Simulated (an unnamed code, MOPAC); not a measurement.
Ge14H20 nanodot, neutral singlet in the gas phase. The geometry has D3d symmetry (within 0.05 Å) and had no frequency check at the DFT level, so a distortion to lower symmetry isn't ruled out.

Cartesian coordinates (Å):
```xyz
34

Ge    -2.1242     0.6986     0.6986
Ge    -0.6988    -0.6988     2.1242
Ge    -0.6988     2.1242    -0.6988
Ge     0.6988    -2.1242     0.6988
Ge     0.6988     0.6988    -2.1242
Ge     2.1242    -0.6986    -0.6986
Ge    -3.5437    -0.7137    -0.7137
Ge    -2.1246    -2.1251    -2.1251
Ge    -0.7136    -3.5438    -0.7131
Ge    -0.7136    -0.7131    -3.5438
Ge     0.7136     0.7131     3.5438
Ge     0.7136     3.5438     0.7131
Ge     2.1246     2.1251     2.1251
Ge     3.5437     0.7137     0.7137
H     -3.0126     1.6064     1.6064
H     -1.6067    -1.6065     3.0125
H     -1.6067     3.0124    -1.6065
H      1.6067    -3.0124     1.6065
H      1.6067     1.6065    -3.0125
H      3.0126    -1.6064    -1.6064
H     -4.4592     0.1770    -1.6051
H     -4.4592    -1.6051     0.1769
H     -3.0255    -3.0260    -3.0260
H      0.1768    -4.4601    -1.6040
H     -1.6055    -4.4586     0.1779
H      0.1768    -1.6040    -4.4602
H     -1.6055     0.1779    -4.4586
H     -0.1768     1.6040     4.4602
H      1.6055    -0.1779     4.4586
H     -0.1768     4.4601     1.6040
H      1.6055     4.4586    -0.1779
H      3.0255     3.0260     3.0260
H      4.4592    -0.1770     1.6051
H      4.4592     1.6051    -0.1769
```
Charge 0, multiplicity 1.

All levels are single points at this geometry (PBE-D3(BJ)/def2-SVP); Pople sets use spherical d functions. Orbital energies aren't observables, and empty levels follow the basis.

PM3 in MOPAC gives HOMO (eV) = -10.50.

### Question
Estimate the HOMO (eV) from each of these levels: PBE-D3(BJ)/def2-SVP in the unnamed code; PBE0-D3(BJ)/def2-SVP in the unnamed code; AM1 in MOPAC; PM6 in MOPAC; PM7 in MOPAC.

### Answer

| level | HOMO (eV) |
|---|---|
| PBE-D3(BJ)/def2-SVP in the unnamed code | -6.09 |
| PBE0-D3(BJ)/def2-SVP in the unnamed code | -7.04 |
| AM1 in MOPAC | -9.09 |
| PM6 in MOPAC | -8.84 |
| PM7 in MOPAC | -9.54 |
